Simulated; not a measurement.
The same path of ClFGeH$_{2}$ (5 atoms, charge 0, multiplicity 1) was run twice with different band settings. Lost on the way: Ge1–H2, Ge1–F3. Made: H2–F3.

Level of theory: RKS B3LYP-D4/def2-TZVP.

Relaxed end points:

```xyz
5
Properties=species:S:1:pos:R:3
Ge 0.181 0.021 0.228
H 0.208 -0.068 1.755
F 1.836 -0.020 -0.312
H -0.461 1.260 -0.398
Cl -0.764 -1.741 -0.565
```

```xyz
5
Properties=species:S:1:pos:R:3
Ge -0.791 0.615 0.539
H 1.314 -0.810 0.439
F 1.545 0.035 0.795
H -0.356 1.172 -0.898
Cl -0.713 -1.558 -0.166
```

Common settings: movable images 5; climbing image yes; optimiser quadratic models (default); start path through a guess of the saddle point; force threshold 0.03 eV/Å; iteration limit 60; end points relaxed.

| run | spring |
| --- | --- |
| 1 | 5.0 eV/Å² |
| 2 | 2.0 to 10.0 eV/Å², energy-weighted |

(1) What does each run give, and how far can it be trusted?

Results:

(1) Run 1: converged after 12 iterations, highest image 2.542 eV above the first end. Neighbouring images differ by up to 1.7 eV, so the band resolves the path poorly. A vibrational analysis at the climbing image gives one clearly imaginary mode, 1354i cm⁻¹: a first-order saddle point.
Run 2: converged after 10 iterations, highest image 2.542 eV above the first end. Neighbouring images differ by up to 1.7 eV, so the band resolves the path poorly. Another band between the same ends (5 images) ends at a top of the same energy, where a vibrational analysis finds 1 clearly imaginary mode.
The orbitals stay closed-shell, which can raise the energy where a bond breaks towards radicals; this wasn't checked here.

Wall times: B3LYP-D4/def2-TZVP relaxation (2 runs, 5 atoms), 6.7 to 24 s each; B3LYP-D4/def2-TZVP vibrational analysis, 22 s; B3LYP-D4/def2-TZVP path search (2 runs, 5 atoms), 58 to 67 s each. They ran on 4 threads of Arm Neoverse V2. Launch command: `dft run input.yaml --threads 4 --pin off --max-ram 5120MiB --backend cpu --events-out ev --progress --plain --runs-dir out`. Each time covers all that its run computed. The hosts were shared, and the program was a development build.
